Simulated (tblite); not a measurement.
Species: C₂H₁₂N₂Si₂.
Z-matrix (Å and degrees, GFN2-xTB geometry), rows numbered from 1:
```
C 
N   1  1.4404
Si  2  1.7196  1  122.96
N   3  1.7296  2  102.51  1   179.92
C   3  1.9056  2  118.67  1   -64.28
Si  5  1.8917  3  115.63  2    55.67
H   1  1.0875  2  108.79  3   -36.35
H   1  1.0927  2  110.17  3  -155.27
H   1  1.0966  2  112.84  3    83.40
H   2  1.0088  1  111.74  3  -146.77
H   3  1.4738  2  104.75  1    57.56
H   4  1.0060  3  117.11  2   172.89
H   4  1.0069  3  117.45  2   -53.76
H   5  1.0902  3  108.35  2   177.61
H   5  1.0905  3  109.08  2   -67.54
H   6  1.4656  5  110.93  3    44.60
H   6  1.4683  5  109.77  3   164.39
H   6  1.4666  5  110.69  3   -76.33
```

Calculated harmonic vibrations of the isolated species, GFN2-xTB (tblite), most abundant isotopes, no scaling. Against measured fundamentals such values can be off by several per cent, at times by over 20. Modes of hydrogen on silicon can be 10 to 20 % off. One conformer, not necessarily the lowest.

Harmonic wavenumbers (cm⁻¹): 32.1, 79.4, 104.4, 130.2, 157.4, 189.2, 201.6, 228.5, 239.9, 327.7, 492.2, 503.8, 525.5, 574.3, 650.1, 657.9, 694.5, 734.1, 776.0, 792.2, 803.8, 807.8, 821.9, 878.2, 892.3, 1019.5, 1065.0, 1112.9, 1139.2, 1166.3, 1362.7, 1423.6, 1458.8, 1493.2, 1502.5, 1531.2, 2154.0, 2217.5, 2230.2, 2241.8, 2894.3, 2960.5, 2970.7, 2981.1, 3029.4, 3448.1, 3483.6, 3521.7.

A = 2662, B = 1532, C = 1040 MHz; mass 120.054 u (most abundant isotopes); point group C1, symmetry number 1.

**Question.** Zero-point energy?

**Answer.** Half the sum of the wavenumbers: 30351 cm⁻¹ = 86.78 kcal/mol.

**Question.** Give the ideal-gas entropy at 273.15 K and 1 bar in the rigid-rotor, harmonic-oscillator model (classical rotation).

**Answer.** Translation 39.85, rotation 28.46, vibration 30.50: S = 98.8 cal/(mol K).

**Question.** And Cp and H(273.15 K) − H(0)?

**Answer.** Cp = 38.56 cal/(mol K), of which vibrations give 30.61 (their classical limit is 48 R = 95.4); H(273.15 K) − H(0) = 6.52 kcal/mol without the zero-point energy, 4.35 from vibrations.

**Question.** How do the functions run with temperature in this model?

**Answer.** 
```tsv
T (K)	S (cal/(mol K))	Cp (cal/(mol K))	H − H(0) (kcal/mol)	G − H(0) (kcal/mol)	ln q(vib)
100	70.5	20.7	1.39	-5.66	2.11
200	88.0	31.0	3.98	-13.63	5.16
300	102.5	41.2	7.59	-23.17	8.11
500	127.6	57.2	17.55	-46.26	13.77
800	158.0	72.1	37.13	-89.29	21.49
1000	174.8	78.7	52.24	-122.61	26.13
```

q(vib) and H(0) count from the zero-point level.

**Question.** Blend soft modes into free rotors: weight 1/[1 + (100 cm⁻¹/ν̃)⁴] for the oscillator and the rest for a rotor with moment μB/(μ + B), μ = h/(8π²ν), B = 10⁻⁴⁴ kg m². What vibrational entropy results?

**Answer.** 28.10 cal/(mol K) in place of 30.50, which changes −T·S at 273.15 K by +0.66 kcal/mol.

**Question.** Which modes carry the vibrational entropy at 273.15 K?

**Answer.** 32.1 cm⁻¹: 5.52; 79.4 cm⁻¹: 3.73; 104.4 cm⁻¹: 3.20; 130.2 cm⁻¹: 2.78; 157.4 cm⁻¹: 2.42; 189.2 cm⁻¹: 2.07 cal/(mol K); the other 42 give 10.78 together.

**Question.** What must be added to the electronic energy to get the Gibbs energy at 273.15 K and 1 bar?

**Answer.** ZPE + [H(273.15 K) − H(0)] − T·S = 86.78 + 6.52 − 26.99 = 66.31 kcal/mol.

Hindered rotation and anharmonicity are outside this model. Other conformers, if any are populated, would add a mixing term that is left out. The structure is chiral; the term R ln 2 for an equal mix with its mirror image is left out.
